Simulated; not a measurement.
A set of 12 reactions (group exchange), with CCSD(T)/CBS values in kJ/mol:

| reaction | ΔE |
| --- | --- |
| `C[O][SnH2][SeH]` + `C1C[SiH2]1` → `[SeH]C1C[SiH2]1` + `C[O][SnH3]` | 132.5 |
| `FCCC[SiH3]` + `CC[SiH2][SeH]` → `[SiH3]C[SiH2][SeH]` + `CCCCF` | -21.9 |
| `C=N[C](=C)[GeH3]` + `[CH3][AlH2]` → `[CH3][AlH][GeH3]` + `C=CN=C` | -48.3 |
| `N[Si](N)(O)[SiH3]` + `[AlH3]` → `N[Si](O)([AlH2])[SiH3]` + NH₃ | 79.9 |
| `B[CH2][GaH2]` + `C1[O][GeH2][O]1` → `[BH2][GeH]1[O]C[O]1` + `[CH3][GaH2]` | 46.3 |
| `C[SiH]1CSS1` + SiH₄ → `[SiH3][SiH]1CSS1` + CH₄ | 0.5 |
| `C=N/C(F)=C/[SiH3]` + `BBN` → `BB(N)[SiH3]` + `C=NC(=C)F` | 13.5 |
| `[BH2][SbH][TeH]` + CH₄ → `[BH2][SbH][CH3]` + H₂Te | 121.2 |
| `FB(Cl)[SeH]` + CH₄ → `CB(F)[SeH]` + HCl | 74.8 |
| `[BH2][AlH][CH2]OC` + SiH₄ → `[BH2][AlH][CH2][SiH3]` + CH₃OH | -117.8 |
| `[SiH3]CS` + `C=CSBO` → `OBS[SiH3]` + `C=CCS` | -70.1 |
| `OCC1CC1` + `[NH2][AlH2]` → `[NH2][AlH][CH]1CC1` + CH₃OH | -19.1 |

Isolated molecules relaxed with PBE0-D4/def2-TZVP; ΔE leaves out vibrations. CCSD(T)/CBS is the MP2 limit (def2-TZVPP, def2-QZVPP) plus CCSD(T) − MP2 in def2-TZVPP, frozen cores. This one scheme is used for every species. DFT in def2-TZVPP. B3LYP here is the variant with VWN-RPA as its local correlation; programs differ in this. def2 core potentials past Kr. For Ga, Ge, Sb, Se, Sn, Te outer-core shells are correlated without core-valence functions, which leaves a few kJ/mol of doubt a bond. Scalar relativity is left out up to krypton. One conformer a species, not always the lowest. Close contacts that the SMILES don't draw, and that count in the energies: S···Si 2.68 Å in `C[SiH]1CSS1`; S···Si 2.66 Å in `[SiH3][SiH]1CSS1`.

Task: Give the mean, mean absolute and largest difference (level minus CCSD(T)/CBS, kJ/mol) for: r2SCAN-D4, PBE0-D4, B3LYP-D4, ωB97X-V, B2PLYP, r2SCAN, B3LYP, HF/def2-TZVPP, MP2/def2-TZVPP, CCSD/def2-TZVPP, CCSD(T)/def2-TZVPP, HF/def2-QZVPP, HF/CBS(def2), CCSD/CBS(def2). (Best estimate.)

Result: The calculation gave: 
| level | mean | mean absolute | largest |
| --- | --- | --- | --- |
| r2SCAN-D4 | 1.3 | 4.3 | 21.0 |
| PBE0-D4 | -1.4 | 5.5 | 15.2 |
| B3LYP-D4 | 1.3 | 3.6 | 17.1 |
| ωB97X-V | 0.5 | 3.2 | 9.1 |
| B2PLYP | 1.3 | 2.8 | 6.9 |
| r2SCAN | 1.2 | 4.4 | 20.3 |
| B3LYP | 0.6 | 3.5 | 12.7 |
| HF/def2-TZVPP | 1.4 | 8.2 | -21.3 |
| MP2/def2-TZVPP | 2.0 | 4.6 | -8.8 |
| CCSD/def2-TZVPP | -1.4 | 3.5 | -12.3 |
| CCSD(T)/def2-TZVPP | -0.9 | 2.9 | -11.8 |
| HF/def2-QZVPP | 1.6 | 8.2 | -22.1 |
| HF/CBS(def2) | 1.7 | 8.3 | -22.2 |
| CCSD/CBS(def2) | -0.5 | 1.9 | -6.4 |

The largest T1 diagnostic in the set is 0.015, for `[BH2][SbH][CH3]` (customary mark 0.02).

CCSD(T)/CBS is a level of theory with its own doubt, and the functionals carry their triple-zeta basis error, so these figures describe this set and don't rank the functionals.

Wall-clock times of runs on species here (2 to 14 atoms): PBE0-D4/def2-TZVPP single point (44 runs), 0.2 to 8 s each on 2 to 4 threads, plus one NVIDIA H100 GPU for one of the runs; B3LYP-D4/def2-TZVPP single point (44 runs), 0.25 to 13 s each on 2 to 4 threads, plus one NVIDIA H100 GPU for one of the runs; wB97X-V/def2-TZVPP single point (44 runs), 0.6 to 18 s each on 2 to 4 threads, plus one NVIDIA H100 GPU for one of the runs; MP2/def2-QZVPP single point (34 runs), 3.1 to 45 s each on 2 to 4 threads, plus one NVIDIA H100 GPU for 2 of the runs; PBE0-D4/def2-TZVP relaxation (44 runs), 0.65 to 80 s each on 2 to 4 threads, plus one NVIDIA H100 GPU for one of the runs; PBE0-D4/def2-TZVP vibrational analysis (31 runs), 1.5 s to 7.6 min each on 2 to 4 threads. They ran on various AMD EPYC, Arm Neoverse and Intel Xeon processors (where recorded). Some hosts and some GPUs were shared with other jobs. The program was a development build.
